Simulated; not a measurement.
Input file:

```yaml
crystal:
  periodic: [false, false, false]
  atoms:
    - { symbol: Ge, position_ang: [-0.6668, 1.0768, -0.0746] }
    - { symbol: Si, position_ang: [0.5627, -1.3159, -0.3101] }
    - { symbol: H, position_ang: [0.0962, 2.3489, -0.2879] }
    - { symbol: H, position_ang: [-1.7793, 1.2121, 0.9205] }
    - { symbol: H, position_ang: [-1.4305, 0.8987, -1.4332] }
    - { symbol: H, position_ang: [0.5176, 0.1219, 0.8901] }
    - { symbol: F, position_ang: [0.5068, 1.0246, 1.6838] }
    - { symbol: H, position_ang: [0.0756, -1.646, -1.6464] }
    - { symbol: H, position_ang: [0.0875, -2.3551, 0.6106] }
    - { symbol: H, position_ang: [2.0301, -1.366, -0.3527] }
basis:
  gaussian: { orbitals: def2-SVP }
hamiltonian:
  xc: pbe
  dispersion: d4
relax:
  f_tol: 0.15
  max_steps: 25
  restrain:
    - { distance: [0, 6], at: 1.77, k: 30.0 }
    - { distance: [5, 1], at: 1.42, k: 30.0 }
    - { distance: [0, 1], at: 3.61, k: 30.0 }
    - { distance: [5, 6], at: 2.18, k: 30.0 }
```

Run as:

```bash
$ dft run input.yaml --threads 2 --pin off --max-ram 3072MiB --backend cpu --events-out ev --progress --plain --runs-dir out
```

Hardware: 2 threads of Arm Neoverse V1, on a shared host.

Question: Roughly how long does this run take, and how much memory?

Answer: 30 s, with a peak of 0.14 GiB, for 17 ionic steps.
